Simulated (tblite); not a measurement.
Species: C5H16NOSi (charge +1).
Structure used (GFN2-xTB), in Å, numbered top down from 1:
```
atom  x, y, z in Å
C1     2.877    0.080   -0.461
N2     1.938   -0.943    0.041
C3     1.118   -0.427    1.219
O4     0.302    0.545    0.772
Si5   -1.209    0.372    0.001
C6    -1.513    2.146   -0.564
C7    -0.922   -0.847   -1.454
C8    -2.445   -0.366    1.232
H9     3.300   -0.225   -1.416
H10    3.682    0.230    0.255
H11    2.334    1.016   -0.586
H12    1.242   -1.151   -0.697
H13    2.442   -1.801    0.289
H14    0.583   -1.288    1.641
H15    1.819   -0.023    1.958
H16   -1.412    2.844    0.261
H17   -0.822    2.456   -1.342
H18   -2.516    2.251   -0.961
H19   -1.820   -0.901   -2.061
H20   -0.130   -0.527   -2.132
H21   -0.727   -1.868   -1.128
H22   -3.432   -0.455    0.790
H23   -2.544    0.263    2.113
H24   -2.159   -1.359    1.572
```

All values are computed: GFN2-xTB (tblite) harmonic vibrations without scaling, gas phase. Errors from tens to a few hundred cm⁻¹ against measured bands are possible. One conformer, not necessarily the lowest.

Harmonic wavenumbers (cm⁻¹): 27.7, 64.3, 79.2, 88.6, 126.6, 134.1, 155.4, 173.4, 201.6, 210.8, 216.2, 242.2, 279.8, 353.9, 488.0, 563.8, 657.5, 734.1, 763.1, 777.5, 782.1, 793.3, 801.5, 838.5, 861.2, 870.0, 870.6, 972.2, 1031.8, 1042.7, 1141.2, 1173.5, 1216.7, 1232.3, 1278.4, 1313.9, 1377.8, 1379.2, 1383.8, 1396.5, 1421.3, 1445.3, 1449.3, 1458.0, 1459.2, 1462.7, 1464.1, 1470.7, 1480.4, 1507.0, 2906.8, 2935.9, 2985.4, 2996.4, 3020.5, 3039.9, 3042.5, 3052.4, 3056.0, 3060.9, 3062.0, 3062.7, 3064.7, 3068.2, 3083.1, 3253.1.

A = 2374, B = 1002, C = 957.1 MHz; mass 134.100 u (most abundant isotopes); point group C1, symmetry number 1.

Problem. What is the zero-point energy?

Solution. ½Σν̃ = 45702 cm⁻¹ = 130.67 kcal/mol.

Problem. Give the ideal-gas entropy at 273.15 K and 1 bar in the rigid-rotor, harmonic-oscillator model (classical rotation).

Solution. Translation 40.18, rotation 29.08, vibration 40.41: S = 109.7 cal/(mol K).

Problem. And Cp and H(273.15 K) − H(0)?

Solution. Cp = 44.35 cal/(mol K), of which vibrations give 36.40 (their classical limit is 66 R = 131.2); H(273.15 K) − H(0) = 7.72 kcal/mol without the zero-point energy, 5.55 from vibrations.

Problem. What must be added to the electronic energy to get the Gibbs energy at 273.15 K and 1 bar?

Solution. ZPE + [H(273.15 K) − H(0)] − T·S = 130.67 + 7.72 − 29.96 = 108.43 kcal/mol.

Problem. Which modes carry the vibrational entropy at 273.15 K?

Solution. 27.7 cm⁻¹: 5.81; 64.3 cm⁻¹: 4.15; 79.2 cm⁻¹: 3.74; 88.6 cm⁻¹: 3.52; 126.6 cm⁻¹: 2.83; 134.1 cm⁻¹: 2.72 cal/(mol K); the other 60 give 17.64 together.

Problem. How do the functions run with temperature in this model?

Solution. 
```json
{"T (K)": "50", "S (cal/(mol K))": "61.4", "Cp (cal/(mol K))": "16.7", "H − H(0) (kcal/mol)": "0.58", "G − H(0) (kcal/mol)": "-2.49", "ln q(vib)": "1.03"}
{"T (K)": "100", "S (cal/(mol K))": "76.0", "Cp (cal/(mol K))": "25.6", "H − H(0) (kcal/mol)": "1.65", "G − H(0) (kcal/mol)": "-5.94", "ln q(vib)": "3.07"}
{"T (K)": "298.15", "S (cal/(mol K))": "113.7", "Cp (cal/(mol K))": "47.2", "H − H(0) (kcal/mol)": "8.87", "G − H(0) (kcal/mol)": "-25.03", "ln q(vib)": "11.04"}
{"T (K)": "373.15", "S (cal/(mol K))": "125.2", "Cp (cal/(mol K))": "55.7", "H − H(0) (kcal/mol)": "12.73", "G − H(0) (kcal/mol)": "-33.99", "ln q(vib)": "13.73"}
{"T (K)": "500", "S (cal/(mol K))": "143.4", "Cp (cal/(mol K))": "68.7", "H − H(0) (kcal/mol)": "20.64", "G − H(0) (kcal/mol)": "-51.04", "ln q(vib)": "18.09"}
{"T (K)": "750", "S (cal/(mol K))": "175.1", "Cp (cal/(mol K))": "87.7", "H − H(0) (kcal/mol)": "40.35", "G − H(0) (kcal/mol)": "-90.95", "ln q(vib)": "26.13"}
{"T (K)": "1000", "S (cal/(mol K))": "202.2", "Cp (cal/(mol K))": "100.8", "H − H(0) (kcal/mol)": "64.01", "G − H(0) (kcal/mol)": "-138.19", "ln q(vib)": "33.50"}
```

q(vib) and H(0) count from the zero-point level.

Hindered rotation and anharmonicity are outside this model. Other conformers, if any are populated, would add a mixing term that is left out. The structure is chiral; the term R ln 2 for an equal mix with its mirror image is left out.

Time: 1.1 s of wall time. Hardware: one thread of an Arm Neoverse V1, no GPU, on a shared host. The figure is for the frequency step alone.
